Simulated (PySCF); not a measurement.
Point-charge models of Cu(CNMe)(OH), `C[N+]#[C-]->[Cu][OH]` against its computed dipole.

Coordinates (PBE0-D3(BJ)/def2-SVP, Å) and charges (e) from the PBE0/pcSseg-1 (pcSseg-2 on Cu) density (PySCF):

| atom | x | y | z | Mulliken | IAO | Hirshfeld | ESP-fitted |
| --- | --- | --- | --- | --- | --- | --- | --- |
| Cu1 | 0.001 | 0.033 | -2.167 | +0.2742 | +0.6734 | +0.2428 | +0.3583 |
| C2 | -0.021 | 0.091 | -0.365 | +0.2801 | -0.1178 | -0.0219 | -0.2953 |
| N3 | -0.027 | 0.104 | 0.803 | -0.4692 | -0.0869 | -0.0309 | +0.2740 |
| C4 | -0.038 | 0.118 | 2.208 | -0.0629 | -0.3104 | -0.0187 | -0.4259 |
| H5 | -0.575 | 1.007 | 2.571 | +0.1573 | +0.1838 | +0.0762 | +0.1933 |
| H6 | 0.992 | 0.141 | 2.594 | +0.1566 | +0.1827 | +0.0756 | +0.1774 |
| H7 | -0.542 | -0.782 | 2.590 | +0.1566 | +0.1829 | +0.0756 | +0.1761 |
| O8 | 0.002 | 0.019 | -3.944 | -0.7030 | -1.0254 | -0.4980 | -0.7566 |
| H9 | 0.343 | -0.801 | -4.314 | +0.2104 | +0.3177 | +0.0993 | +0.2988 |

Task: What dipole does each set of charges give (1 e·Å = 4.803 D), and what does the density give?

Result: The full density gives (0.39, -0.94, 8.25) D, 8.31 D in size; dipole vectors point from the negative to the positive end.

| scheme | μx | μy | μz | size (D) | share of the full size (%) | angle to the full dipole (°) |
| --- | --- | --- | --- | --- | --- | --- |
| Mulliken | 0.29 | -0.70 | 8.98 | 9.01 | 108 | 2 |
| IAO | 0.49 | -1.15 | 9.24 | 9.32 | 112 | 1 |
| Hirshfeld | 0.12 | -0.29 | 7.39 | 7.40 | 89 | 5 |
| ESP-fitted | 0.41 | -1.00 | 8.26 | 8.33 | 100 | 0 |

Task: Which set comes closest?

Result: Length of the difference vector: ESP-fitted 0.06 D, Mulliken 0.78 D, IAO 1.01 D, Hirshfeld 1.11 D. Closest: ESP-fitted. The schemes that divide the density aren't constrained to reproduce the dipole.

Task: What is left for the Hirshfeld atoms' own dipoles?

Result: The Hirshfeld atoms' densities add up to the full density, so μ = Σ q r + Σ (atomic dipoles). The atomic dipoles sum to (0.39, -0.94, 8.25) − (0.12, -0.29, 7.39) = (0.27, -0.65, 0.86) D, 1.11 D in size.

Task: With the origin at the mean of the coordinates, (0.015, -0.008, -0.003) Å, which are the largest single terms, by size, of the IAO dipole along the direction of the full one?

Result: O8 +19.28, Cu1 -6.97, H9 -6.37, C4 -3.25, H7 +2.31 D; all 9 atoms together +9.32 D. The single terms depend on the origin, their sum doesn't.

Task: Give the size of the full dipole in other units.

Result: 8.31 D = 3.270 au = 1.730 e·Å = 27.72 × 10⁻³⁰ C·m.

Geometry: PBE0-D3(BJ)/def2-SVP; no solvent, vibrations or thermal averaging.

The run behind these numbers computed NMR shieldings as well. Time: 22 s (grids of density and orbitals included); peak memory 0.87 GiB. Hardware: one thread of an Arm Neoverse V1, shared host.
